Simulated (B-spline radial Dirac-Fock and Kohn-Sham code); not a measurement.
## How the binding energies of Md³⁺ add up

System: Md³⁺ in the configuration [Rn] 5f10 7s2 (an excited configuration); nuclear rms radius 5.8921 fm (A = 258).

These are calculated numbers from a radial B-spline solver; the model is Dirac-Fock energy differences between relaxed states, corrected for Breit and QED terms. The model has no electron correlation. Energies are counted from the vacuum level.

All terms are in eV, carry their sign (relaxation lowers the binding energy) and add up to the binding energy; ⟨r⟩ is the mean radius of the orbital in the initial state.

```
  subshell  −ε (Koopmans)  relaxation    Gaunt  retardation  self-energy  vacuum polarisation  binding energy  ⟨r⟩ (bohr)
    K (1s)       146720.3     -114.74  -741.29        72.30      -505.08               146.16        145577.7       0.012
   L1 (2s)        28673.9      -68.64   -95.17         7.71       -88.44                25.15         28454.5       0.049
L2 (2p1/2)        27723.6      -75.30  -158.88        13.73       -12.37                 4.19         27495.0       0.039
L3 (2p3/2)        21559.8      -66.99   -94.93        23.92        -8.23                -0.71         21412.8       0.050
   M1 (3s)         7577.5      -39.62   -19.72         1.69       -20.76                 5.98          7505.0       0.127
M2 (3p1/2)         7141.5      -41.53   -32.44         2.21        -3.47                 1.11          7067.3       0.119
M3 (3p3/2)         5674.3      -36.94   -18.82         5.00        -2.27                -0.23          5621.0       0.139
M4 (3d3/2)         5002.9      -41.07   -14.32         1.47         1.21                -0.26          4949.9       0.120
M5 (3d5/2)         4725.1      -39.64   -10.13         1.60         0.54                -0.24          4677.2       0.126
   N1 (4s)         2116.2      -19.44    -4.80         0.42        -5.71                 1.66          2088.3       0.274
N2 (4p1/2)         1912.3      -19.75    -7.98         0.51        -0.83                 0.29          1884.5       0.271
N3 (4p3/2)         1507.6      -17.34    -4.14         1.25        -0.52                -0.08          1486.8       0.309
N4 (4d3/2)         1187.8      -17.85    -2.53         0.21         0.39                -0.09          1167.9       0.303
N5 (4d5/2)         1116.0      -17.18    -1.50         0.26         0.22                -0.08          1097.7       0.314
N6 (4f5/2)          694.6      -18.53    -0.12        -0.11         0.37                -0.07           676.2       0.296
N7 (4f7/2)          674.8      -18.14     0.36        -0.10         0.30                -0.07           657.1       0.302
   O1 (5s)          543.1       -8.29    -1.14         0.09        -1.51                 0.44           532.7       0.560
O2 (5p1/2)          456.2       -8.01    -1.86         0.10        -0.17                 0.07           446.3       0.576
O3 (5p3/2)          351.0       -6.62    -0.84         0.30        -0.08                -0.03           343.8       0.654
O4 (5d3/2)          221.2       -5.87    -0.34         0.02         0.13                -0.03           215.2       0.713
O5 (5d5/2)          205.2       -5.49    -0.12         0.03         0.09                -0.03           199.7       0.739
 O6,7 (5f)          59.76       -3.55     0.19        -0.04         0.09                -0.02           56.43       0.977
   P1 (6s)          117.6       -1.84    -0.21         0.01        -0.31                 0.09           115.3       1.200
P2 (6p1/2)          87.06       -1.68    -0.32         0.01        -0.01                 0.01           85.07       1.305
P3 (6p3/2)          66.74       -1.12    -0.11         0.05         0.01                -0.01           65.55       1.527
   Q1 (7s)          30.98       -0.15    -0.03         0.00        -0.05                 0.02           30.76       2.795
```

For the deepest level, K (1s), the Breit terms make up -0.460 % of the binding energy, QED -0.247 % and orbital relaxation -0.079 %.

Spin-orbit splittings: 2p 6082.2 eV, 3p 1446.3 eV, 3d 272.7 eV, 4p 397.7 eV, 4d 70.22 eV, 4f 19.01 eV, 5p 102.5 eV, 5d 15.48 eV.
